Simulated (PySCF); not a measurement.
Someone meant to run CASSCF(2,3)/STO-3G run with PySCF on C4H12OSn, singlet, at a GFN2-xTB geometry (such geometries of metal compounds can be far from the true shape) (all electrons, no relativity).

The PySCF input:
```python
from pyscf import gto, scf, mcscf
import numpy

mol = gto.M(
    atom='''
Sn    0.000948    0.223267   -0.070930
O     0.392410   -0.046860    1.867875
C     1.756809   -0.768160   -0.956958
C     3.062573   -0.309514   -0.345856
C    -2.020895   -0.608572   -0.461675
C    -3.140442    0.193124    0.167242
H    -0.006200    1.948400   -0.261452
H    -0.210193    0.349950    2.492154
H     1.748028   -0.588912   -2.031079
H     1.613591   -1.835168   -0.790325
H     3.890925   -0.862569   -0.787575
H     3.226299    0.750544   -0.520891
H     3.062625   -0.481488    0.725705
H    -2.156592   -0.662217   -1.539031
H    -2.014133   -1.626376   -0.073765
H    -3.045255    0.217916    1.250421
H    -4.101975   -0.257001   -0.078557
H    -3.142055    1.217161   -0.198627
''',
    basis='sto-3g',
    charge=0,
    spin=0,
    verbose=4,
)

mf = scf.RHF(mol)
mf.kernel()
mc = mcscf.CASSCF(mf, 3, 2)
mc.fix_spin_(ss=0.0)
mc.max_cycle_macro = 1
mc.kernel()
occ = numpy.linalg.eigvalsh(mc.fcisolver.make_rdm1(mc.ci, mc.ncas, mc.nelecas))[::-1]
ss = mc.fcisolver.spin_square(mc.ci, mc.ncas, mc.nelecas)[0]
print('natural occupations', occ.round(4), ' <S^2>', round(ss, 4))
```

What the program printed (banner, timings and long lists left out):

```
******** <class 'pyscf.mcscf.mc1step.CASSCF'> ********
CAS (1e+1e, 3o), ncore = 46, nvir = 15
max_cycle_macro = 1
max_cycle_micro = 4
conv_tol = 1e-07
conv_tol_grad = None
orbital rotation max_stepsize = 0.02
orbital rotation threshold for CI restart = 0.01
augmented hessian ah_max_cycle = 30
augmented hessian ah_conv_tol = 1e-12
augmented hessian ah_linear dependence = 1e-14
augmented hessian ah_level shift = 1e-08
augmented hessian ah_start_tol = 2.5
augmented hessian ah_start_cycle = 3
augmented hessian ah_grad_trust_region = 3
kf_trust_region = 3
kf_interval = 4
ci_response_space = 4
ci_grad_trust_region = 3
with_dep4 0
natorb = False
canonicalization = True
sorting_mo_energy = False
ao2mo_level = 2
internal_rotation = False
******** <class 'pyscf.fci.addons.SpinPenaltyFCISolver'> ********
max. cycles = 50
conv_tol = 1e-08
davidson only = True
linear dependence = 1e-12
level shift = 0.001
max iter space = 12
nroots = 1
pspace_size = 400
spin = None
CASCI E = -6193.78346591382  S^2 = 0.0000000
Set conv_tol_grad to 0.000316228
macro iter   1 ( 21 JK    4 micro), CASSCF E = -6193.78916182825  dE = -5.69591443e-03  S^2 = 0.0000000
               |grad[o]|=0.00801  |grad[c]|=0.016  |ddm|=0.0314  |maxRot[o]|=0.237
1-step CASSCF not converged,   1 macro ( 21 JK   4 micro) steps
CASSCF canonicalization
Density matrix diagonal elements [1.98478507 0.00999985 0.00521508]
CASSCF energy = -6193.78916182825
CASCI E = -6193.78916182825  E(CI) = -1.22415656204248  S^2 = 0.0000000
natural occupations [1.9848e+00 1.4800e-02 4.0000e-04]  <S^2> 0.0
```

Why isn't this the intended calculation, and what should change?

max_cycle_macro is too small. The run doesn't converge: `1-step CASSCF not converged,   1 macro ( 21 JK   4 micro) steps`. Mend: leave the default.
```diff
 mc.fix_spin_(ss=0.0)
-mc.max_cycle_macro = 1
 mc.kernel()
```
The mended run converges to -6193.79604 Eh.
